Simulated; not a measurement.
**A van 't Hoff estimate for GeH4 + CHF2I ⇌ GeH3I + CH2F2**

Gas-phase species: GeH4 (germane) `[GeH4]`, singlet; CHF2I (difluoroiodomethane) `FC(F)I`, singlet; GeH3I `[GeH3][I]`, singlet; CH2F2 `FCF`, singlet. The partners trade H for I: Ge–H and C–I bonds give way to Ge–I and C–H.

The electronic reaction energy at CCSD(T)/def2-TZVPP is -138.1 kJ/mol. Shapes: PBE0-D4/def2-TZVP. Programs: an electronic-structure code. Enthalpy and entropy come from rigid-rotor, harmonic-oscillator sums on unscaled PBE0-D4/def2-TZVP wavenumbers, ideal gases at 1 bar. Symmetry numbers: GeH4 12, CHF2I 1, GeH3I 3, CH2F2 2. R = 8.3145 J/(mol K).

| T (K) | ΔH (kJ/mol) | ΔS (J/(mol K)) |
| --- | --- | --- |
| 500 | -127.6 | +8.5 |
| 700 | ? | ? |
| 900 | -129.8 | +5.2 |

Work out ln K at 500 and 900 K, and from these estimate it at 700 K.


1. 500 K: ΔG = -127.6 − 500 × (+8.5)/1000 = -131.8 kJ/mol; ln K = −ΔG/RT = +31.70.
2. 900 K: ΔG = -129.8 − 900 × (+5.2)/1000 = -134.5 kJ/mol; ln K = −ΔG/RT = +17.97.
3. Slope against 1000/T: (+17.97 − (+31.70))/(1.1111 − 2.0000) = +15.45, that is −ΔH/R with ΔH near -128 kJ/mol.
4. 700 K: ln K = +31.70 + (+15.45) × (1.4286 − 2.0000) = +22.87.

The full sums give ΔH = -128.7 kJ/mol, ΔS = +6.5 J/(mol K), ΔG = -133.2 kJ/mol and ln K = +22.89 at 700 K, so the line is off by -0.02 in ln K; without rounding the miss is -0.03, from the change of ΔH with temperature. The products are favoured over this whole range. An error of 10 kJ/mol in the energy moves ln K by 1.7 at 700 K. Soft modes are treated as harmonic, which can err either way at these temperatures; the lowest are those of GeH3I (253 cm⁻¹). Other reactions of these species are left aside. For atoms past krypton def2 sets carry core potentials with scalar relativity. Relativity is left out for Ge. Outer-core shells of Ge, I are correlated, in sets that cover them unevenly.

Wall-clock times with 5 atoms in the input: CCSD(T)/def2-TZVPP single point (4 runs), 2.5 to 42 s each; PBE0-D4/def2-TZVP vibrational analysis (4 runs), 7 to 48 s each. They ran on 2 to 4 threads of Intel Xeon Platinum 8488C (where recorded). Each time covers all that its run computed. Some hosts were shared, so the times are rough. The program was a development build.
